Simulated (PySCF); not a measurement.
## Circular dichroism: `C[C@@H](Cl)[C@@H](Cl)Br`, C3H5BrCl2

Molfile (atoms numbered from 1):
```
C3H5BrCl2
     RDKit          3D

 11 10  0  0  0  0  0  0  0  0999 V2000
    1.2722   -0.3048   -0.0782 C   0  0  0  0  0  0  0  0  0  0  0  0
    0.0800    0.6257    0.0229 C   0  0  1  0  0  0  0  0  0  0  0  0
    0.0014    1.6859   -1.4252 Cl  0  0  0  0  0  0  0  0  0  0  0  0
   -1.2592   -0.0850    0.1209 C   0  0  1  0  0  0  0  0  0  0  0  0
   -1.5104   -1.2338   -1.2075 Cl  0  0  0  0  0  0  0  0  0  0  0  0
   -1.3728   -1.0041    1.8456 Br  0  0  0  0  0  0  0  0  0  0  0  0
    1.3121   -0.9474    0.7996 H   0  0  0  0  0  0  0  0  0  0  0  0
    2.1900    0.2747   -0.1277 H   0  0  0  0  0  0  0  0  0  0  0  0
    1.2007   -0.9244   -0.9689 H   0  0  0  0  0  0  0  0  0  0  0  0
    0.1819    1.2943    0.8836 H   0  0  0  0  0  0  0  0  0  0  0  0
   -2.0905    0.6218    0.1089 H   0  0  0  0  0  0  0  0  0  0  0  0
  1  2  1  0
  2  3  1  0
  2  4  1  0
  4  5  1  0
  4  6  1  0
  1  7  1  0
  1  8  1  0
  1  9  1  0
  2 10  1  1
  4 11  1  1
M  END
```

Computed with TDDFT B3LYP/def2-SVPD circular dichroism and optical rotation, one conformer, gas phase (PySCF). Geometry: GFN2-xTB.

The molecule is flexible and this is one conformer; a measurement averages over conformers. The calculation is non-relativistic, which matters for the atoms heavier than Zn.

Q: What are the CIP labels of the stereocentres?

A: C2 R, C4 S.

Q: Which excitations and rotatory strengths does the calculation give?

A: Rotatory strengths R in 10⁻⁴⁰ esu² cm², velocity form and length form (origin at the centre of mass); f in length form.
```
state  E (eV)  λ (nm)      f  R (velocity)  R (length)                                    main
    1    5.68     218  0.008          +3.0        +1.6        HOMO→LUMO 0.88, HOMO−1→LUMO 0.08
    2    5.72     217  0.004          +1.6        +2.8        HOMO−1→LUMO 0.89, HOMO→LUMO 0.08
    3    6.33     196  0.006          +2.9        +3.0                        HOMO−2→LUMO 0.94
    4    6.42     193  0.004          +6.2        +6.1      HOMO−3→LUMO 0.54, HOMO−4→LUMO 0.41
    5    6.63     187  0.038         -10.9       -10.5      HOMO−4→LUMO 0.48, HOMO−3→LUMO 0.36
    6    6.80     182  0.005          +0.8        +1.1      HOMO→LUMO+1 0.59, HOMO−5→LUMO 0.34
    7    6.85     181  0.055          -3.0        -2.8      HOMO−5→LUMO 0.49, HOMO→LUMO+1 0.31
    8    6.95     178  0.004          +5.0        +5.5                      HOMO−1→LUMO+1 0.91
    9    7.16     173  0.021          +6.3        +6.8                      HOMO−2→LUMO+1 0.81
   10    7.31     170  0.009         +21.7       +22.4    HOMO→LUMO+2 0.56, HOMO−3→LUMO+1 0.30
   11    7.38     168  0.012          -5.3        -4.4  HOMO−3→LUMO+1 0.51, HOMO−4→LUMO+1 0.22
   12    7.44     167  0.028          +1.1        -0.3  HOMO−4→LUMO+1 0.34, HOMO−1→LUMO+2 0.32
   13    7.48     166  0.010         +13.1       +13.1  HOMO−1→LUMO+2 0.61, HOMO−4→LUMO+1 0.26
   14    7.66     162  0.021         -19.1       -19.9  HOMO−2→LUMO+2 0.63, HOMO−5→LUMO+1 0.18
   15    7.77     160  0.020          +4.2        +4.8    HOMO−5→LUMO+1 0.36, HOMO→LUMO+3 0.28
   16    7.82     159  0.039         -25.4       -26.1    HOMO→LUMO+3 0.58, HOMO−5→LUMO+1 0.22
```

For state 12 the two forms differ in sign, so the sign of R isn't settled.

Among the states computed, the strongest CD band (largest |R|) is state 16. The largest dissymmetry factor in size, g = 4R/(D+G), with D and G the electric and magnetic dipole strengths, is +0.028 for state 10 (velocity form, f = 0.008), among bands with |R| over 0.5. The mirror image has the same energies and oscillator strengths and all R with the opposite sign.

The PySCF run behind this (11 atoms in its input) needed 65 s on one thread of Arm Neoverse V2, with a peak memory of 0.92 GiB. The host was shared with other jobs, which can slow a run.
